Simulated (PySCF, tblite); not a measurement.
Isomers of C6H7ClO, one GFN2-xTB conformer each. Single-point energies are computed at PBE0/pcSseg-1 (PySCF, gas phase, no added dispersion term), electronic only.

| SMILES | GFN2-xTB relative energy (kJ/mol) |
| --- | --- |
| O=C(Cl)C1=CCCC1 | 0.0 |
| ClCC1C=COC=C1 | 69.0 |

Conformers: `[O:1]=[C:2]([Cl:3])[C:4]1=[CH:5][CH2:6][CH2:7][CH2:8]1` with O1–C2–C4–C5 -178°, C4–C5–C6–C7 13°, C5–C6–C7–C8 -20°, C6–C7–C8–C4 20°, C2–C4–C8–C7 168°; `[Cl:1][CH2:2][CH:3]1[CH:4]=[CH:5][O:6][CH:7]=[CH:8]1` with Cl1–C2–C3–C4 -62°.

Problem. What does PBE0/pcSseg-1 give for the same structures?

Solution. 
```tsv
SMILES	PBE0/pcSseg-1 E (Eh)	PBE0/pcSseg-1 (kJ/mol)	GFN2-xTB (kJ/mol)	point group
O=C(Cl)C1=CCCC1	-767.70743	0.0	0.0	C1
ClCC1C=COC=C1	-767.66556	109.9	69.0	Cs
```

Both levels put the same isomer lowest. As drawn, the lower has a C=O bond, which the higher lacks.

Problem. Which frontier levels, dipoles and rotational constants go with these structures?

Solution. 
| SMILES | HOMO (eV, PBE0/pcSseg-1) | LUMO (eV) | dipole (D) | A, B, C (MHz) |
| --- | --- | --- | --- | --- |
| O=C(Cl)C1=CCCC1 | -7.88 | -2.04 | 4.27 | 3588, 1127, 875.4 |
| ClCC1C=COC=C1 | -6.43 | -0.03 | 2.18 | 2897, 1316, 1308 |

Problem. What happens when harmonic zero-point energies from GFN2-xTB frequencies are added?

Solution. 
| SMILES | ZPE (kJ/mol) | electronic (kJ/mol) | with ZPE (kJ/mol) |
| --- | --- | --- | --- |
| O=C(Cl)C1=CCCC1 | 301.5 | 0.0 | 0.0 |
| ClCC1C=COC=C1 | 299.6 | 109.9 | 108.0 |

The zero-point energies span 1.9 kJ/mol. The order is unchanged.

Wall time of the runs with 15 atoms in the input, where recorded: PBE0/pcSseg-1 NMR shielding in PySCF (2 runs), 16 to 21 s each. They ran on one thread of Intel Xeon 6975P-C (where recorded). Some hosts were shared with other jobs.
